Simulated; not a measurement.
Values are calculated unless marked as measured or tabulated.
Sg IV, 103 electrons, occupied as [Rn] 5f14 6d3.

Level of theory: scalar-relativistic Kohn-Sham, SCAN, spin-polarised, spherical densities, finite nucleus; open shells are filled with parallel spins first (spin-orbit coupling, left out, can overturn this in heavy ions); meta-GGA in the generalised Kohn-Sham scheme; Fermi nuclear charge, rms radius 5.97 fm (estimated from 0.836 A^(1/3) + 0.57 fm) (a radial shooting solver on a logarithmic mesh with Libxc functionals).

Energy parts (eV):
part                       energy
total                 -1100933.71
kinetic                1394861.17
electron-nucleus      -2875501.82
Hartree                 396432.50
exchange-correlation    -16725.56

Orbitals (lengths in bohr, moments of r in powers of bohr; r(90%) holds 90 % of the orbital's charge):
orbital  occ.  eigenvalue (eV)   <1/r>      <r>      <r^2>  r(90%)
1s up       1        -165891.6   163.2  0.01087  0.0001702  0.0205
1s down     1        -165891.6   163.2  0.01087  0.0001702  0.0205
2s up       1        -32948.36   38.59  0.04556   0.002490  0.0718
2s down     1        -32948.30   38.59  0.04556   0.002490  0.0718
2p up       3        -25681.78   29.10  0.04465   0.002455  0.0734
2p down     3        -25681.72   29.10  0.04465   0.002455  0.0734
3s up       1        -8724.648   13.94   0.1183    0.01607   0.174
3s down     1        -8724.633   13.94   0.1183    0.01607   0.174
3p up       3        -6763.082   11.36   0.1262    0.01852   0.189
3p down     3        -6763.061   11.36   0.1262    0.01852   0.189
3d up       5        -5424.313   10.31   0.1160    0.01571   0.179
3d down     5        -5424.269   10.31   0.1160    0.01571   0.179
4s up       1        -2436.822   6.103   0.2530    0.07221   0.361
4s down     1        -2436.742   6.103   0.2530    0.07221   0.361
4p up       3        -1799.174   5.121   0.2793    0.08853   0.402
4p down     3        -1799.116   5.121   0.2793    0.08853   0.402
4d up       5        -1286.625   4.599   0.2885    0.09563   0.425
4d down     5        -1286.553   4.599   0.2885    0.09563   0.425
4f up       7        -790.3200   4.248   0.2763    0.08827   0.422
4f down     7        -790.2469   4.248   0.2763    0.08827   0.421
5s up       1        -612.8491   2.851   0.5068     0.2870   0.712
5s down     1        -612.5951   2.850   0.5069     0.2871   0.713
5p up       3        -405.4647   2.387   0.5788     0.3757   0.819
5p down     3        -405.2867   2.387   0.5789     0.3758   0.819
5d up       5        -223.9167   2.026   0.6601     0.4940   0.954
5d down     5        -223.7708   2.027   0.6598     0.4935   0.953
5f up       7         -58.0526   1.522   0.8620     0.8814    1.33
5f down     7         -57.6171   1.530   0.8557     0.8658    1.32
6s up       1        -118.1553   1.233    1.087      1.319    1.54
6s down     1        -117.2313   1.240    1.083      1.309    1.53
6p up       3         -68.7372  0.9426    1.370      2.105    1.97
6p down     3         -67.1960  0.9520    1.357      2.061    1.94
6d up       3         -30.3345  0.6399    1.961      4.363    2.89

The highest occupied level is 6d up at -30.334 eV. The spin density at the nucleus is -78.39 e/bohr^3 (1s -0.85, 2s -1.44, 3s 0.68, 4s 7.57, 5s 3.35, 6s -87.70). Summed over all electrons, <r^2> = 51.40 bohr^2, which gives a Langevin (diamagnetic) susceptibility term of -40.7 x 10^-6 cm^3/mol. The electron density at the nucleus is 2.34e+07 e/bohr^3 (large components only).

Empty levels of this run are not shown, since the potential may be unsettled where no density lies.

Run time: the run behind this took 0.26 s of wall time on one thread (processor not recorded).
